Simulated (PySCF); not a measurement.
C2H10Al2O4, singlet, at a GFN2-xTB geometry (such geometries of metal compounds can be far from the true shape). Base run: B3LYP/STO-3G (PySCF).

Input for PySCF:
```python
from pyscf import gto, scf, dft

mol = gto.M(
    atom='''
Al    1.278617   -0.104789   -0.008792
Al   -1.278480    0.104846    0.020377
C    -0.036702    1.755623   -0.319646
H     0.989161    1.906076    0.064857
H    -0.640180    2.518504    0.183715
H    -0.013126    2.022942   -1.376831
O     1.809059   -0.019051    1.549855
H     2.012348   -0.034767    2.470203
O     2.297930    0.028303   -1.294941
H     2.834845    0.052590   -2.069272
C     0.029347   -1.758685   -0.303148
H    -0.987132   -1.905231    0.106936
H     0.644632   -2.516651    0.193297
H    -0.019158   -2.036382   -1.356802
O    -1.771955    0.034498    1.591883
H    -1.953454    0.059285    2.516577
O    -2.327867   -0.040766   -1.239970
H    -2.882916   -0.072602   -2.001130
''',
    basis='sto-3g',
    charge=0,
    spin=0,
    verbose=4,
)

mf = dft.RKS(mol)
mf.xc = 'b3lyp'
mf.kernel()
```

The base run was repeated with changes; each row names its change, and settings that it needs were set with it.

| change | ΔE vs base (mEh) | SCF cycles | outcome |
|---|---|---|---|
| base | 0.000 | 9 | converged |
| level_shift = 0.1 (with mf.max_cycle = 100) | 0.000 | 10 | converged |
| conv_tol = 1e-7 | 0.000 | 9 | converged |
| conv_tol = 1e-6 | 0.000 | 7 | converged |
| diis_space = 20 | 0.000 | 9 | converged |
| conv_tol = 1e-4 | 0.001 | 6 | converged |
| solver = newton | 0.000 | - | converged |
| DIIS = EDIIS | - | 50 | not converged |
| init_guess = 1e | 0.000 | 17 | converged |
| diis_space = 4 | 0.000 | 10 | converged |
| init_guess = mod_huckel | 0.000 | 9 | converged |
| diis_space = 12 | 0.000 | 9 | converged |
| diis_space = 2 | 0.000 | 16 | converged |
